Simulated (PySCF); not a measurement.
NICS in isomers of C7H5NS.

NICS = −σ at a ghost point: NICS(0) at the centroid of the ring atoms, NICS(1) 1 Å to either side along the normal of their mean plane, zz for the tensor component along that normal. Level: GIAO PBE0/pcSseg-1 (PySCF, non-relativistic, gas phase) on the GFN2-xTB geometries, one conformer each. Atom numbers follow the mapped SMILES.

Task: Order these rings by mean NICS(1)zz, lowest (most negative) first (ppm).
A. ring C4–C5–C6–N7–C8–C9 in `[S:1]=[C:2]=[CH:3][c:4]1[cH:5][cH:6][n:7][cH:8][cH:9]1`
B. ring C4–S5–N6–C7–C8 in `[cH:1]1[cH:2][cH:3][c:4]2[s:5][n:6][cH:7][c:8]2[cH:9]1`
C. ring C1–C2–C3–C7–C8–N9 in `[cH:1]1[cH:2][c:3]2[cH:4][cH:5][s:6][c:7]2[cH:8][n:9]1`

Result: C (-29.7), B (-26.9), A (-25.6).

| SMILES | ring | NICS(0) | NICS(1) | NICS(1)zz | HOMA | rms pucker (Å) | ring atoms with four or more neighbours |
| --- | --- | --- | --- | --- | --- | --- | --- |
| c1cc2ccsc2cn1 | 6-membered ring with N; formal bonds all aromatic | -8.8 | -11.8 | -29.7 | 0.96 | 0.00 | 0 |
| c1ccc2sncc2c1 | 5-membered ring with N and S; formal bonds all aromatic | -11.3 | -11.3 | -26.9 | – | 0.00 | 0 |
| S=C=Cc1ccncc1 | 6-membered ring with N; formal bonds all aromatic | -6.2 | -10.2 | -25.6 | 0.99 | 0.00 | 0 |

NICS(0) gives another order. The isotropic NICS(1) gives the same order. HOMA uses Krygowski's 1993 parameters; it is left out where a ring has a four-coordinate atom, a triple bond, no multiple bond or a kind of bond without parameters. NICS(1) and NICS(1)zz are means over the two faces.

Time and hardware: 3 timed runs behind this (PBE0/pcSseg-1 NMR shielding; inputs of 14 atoms) took 26 to 56 s of wall time each, on one thread of Intel Xeon at 2.7 GHz (where recorded). Some machines were shared with other jobs.
